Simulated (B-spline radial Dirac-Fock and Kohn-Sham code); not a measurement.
Muonic X-ray lines of ²⁸⁵Cn

Nucleus: ²⁸⁵Cn, Fermi distribution (skin thickness 2.3 fm), rms radius 6.0716 fm (empirical formula).

Model: the Dirac equation of a negative muon with reduced mass in the field of a spherical finite nucleus, with the Uehling potential to all orders; nuclear polarisation, deformation, hyperfine structure, self-energy, higher-order vacuum polarisation, relativistic recoil and electron screening are left out. Program: a B-spline atomic structure program. For strongly deformed nuclei the low levels mix with nuclear rotations, which this model lacks.

| transition | energy (keV) | point nucleus, no QED (keV) |
| --- | --- | --- |
| 2p3/2 → 1s1/2 | 7579 | 35540 |
| 2p1/2 → 1s1/2 | 7243 | 32900 |
| 3p3/2 → 1s1/2 | 11950 | 40600 |
| 3d5/2 → 2p3/2 | 4139 | 5226 |
| 3d3/2 → 2p1/2 | 4340 | 7696 |
| 4f7/2 → 3d5/2 | 1759 | 1767 |
| 4f5/2 → 3d3/2 | 1861 | 1899 |
| 5g9/2 → 4f7/2 | 812.3 | 807.6 |
| 6h11/2 → 5g9/2 | 438.1 | 436.1 |

The 2p fine-structure splitting is 335.9 keV, and 2s lies 2477 keV above 2p1/2.

Values without a named source are computed, but for edge energies of neutral atoms, which are taken from tables.
